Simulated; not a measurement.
Reactions of `[CH3][In]([F])[O][SiH3]`.

Computed with an electronic-structure code on PBE0-D4/def2-TZVP structures; ΔE is electronic, products minus reactants. CCSD(T)/CBS adds triple-zeta CCSD(T) − MP2 to the extrapolated MP2 energy (def2 sets, frozen cores). This one scheme is used for every species. Functionals use def2-TZVPP. Elements past krypton have def2 core potentials. For Ga, Ge, I, In, Te outer-core shells are correlated without core-valence functions, which leaves a few kJ/mol of doubt a bond. Scalar relativity is left out up to krypton. Each species was taken in one conformer, which may not be the lowest.

```csv
reaction,PBE-D4 (kJ/mol),B2PLYP (kJ/mol),ωB97M-V (kJ/mol)
`[CH3][In]([F])[O][SiH3]` + NH₃ → `[CH3][In]([NH2])[O][SiH3]` + H–F,55,58,55
`[CH3][In]([F])[O][SiH3]` + `FCN[SiH2]Cl` → `[F][In]([F])[O][SiH3]` + `CCN[SiH2]Cl`,-48,-51,-50
`[CH3][In]([F])[O][SiH3]` + `NC(O)O[SiH3]` → `[F][In]([O][SiH3])[O][SiH3]` + `CC(N)O`,-21,-29,-24
`[CH3][In]([F])[O][SiH3]` + H₂S → `[F][In]([SH])[O][SiH3]` + CH₄,-94,-96,-93
`[CH3][In]([F])[O][SiH3]` + HI → `[CH3][In]([F])[I]` + silanol,-104,-100,-101
`[CH3][In]([F])[O][SiH3]` + `[OH][GeH2][SiH2]S` → `[F][In]([SH])[O][SiH3]` + `C[SiH2][GeH2][OH]`,-25,-28,-27
`[CH3][In]([F])[O][SiH3]` + `O[SiH](Cl)Cl` → `[CH3][In]([OH])[F]` + `[SiH3]O[SiH](Cl)Cl`,1,3,3
`[CH3][In]([F])[O][SiH3]` + `[CH3][Ga]([CH3])[TeH]` → `[CH3][In]([F])[TeH]` + `[CH3][Ga]([CH3])[O][SiH3]`,-49,-52,-51
`[CH3][In]([F])[O][SiH3]` + `CC(F)S` → `CC(F)S[SiH3]` + `[CH3][In]([OH])[F]`,37,60,55
`[CH3][In]([F])[O][SiH3]` + HCl → `[F][In]([Cl])[O][SiH3]` + CH₄,-102,-109,-107
```

**Question.** Give the CCSD(T)/CBS values in the same order. (An estimate is asked.)

**Answer.** The program gave: 47, -57, -37, -93, -100, -25, 3, -47, 56, -104 kJ/mol.

Largest T1 diagnostic: 0.017, for `[F][In]([F])[O][SiH3]`.

Wall-clock times of runs on species here (2 to 14 atoms): PBE-D4/def2-TZVPP single point (28 runs), 0.2 to 9.1 s each on 2 to 4 threads, plus one NVIDIA H100 GPU for 3 of the runs; CCSD(T)/def2-TZVPP single point (28 runs), 0.25 s to 7.3 min each on 2 to 4 threads, plus one NVIDIA H100 GPU for 5 of the runs. They ran on various AMD EPYC, Arm Neoverse and Intel Xeon processors (where recorded). Some hosts and some GPUs were shared, so the times are rough. The program was a development build.
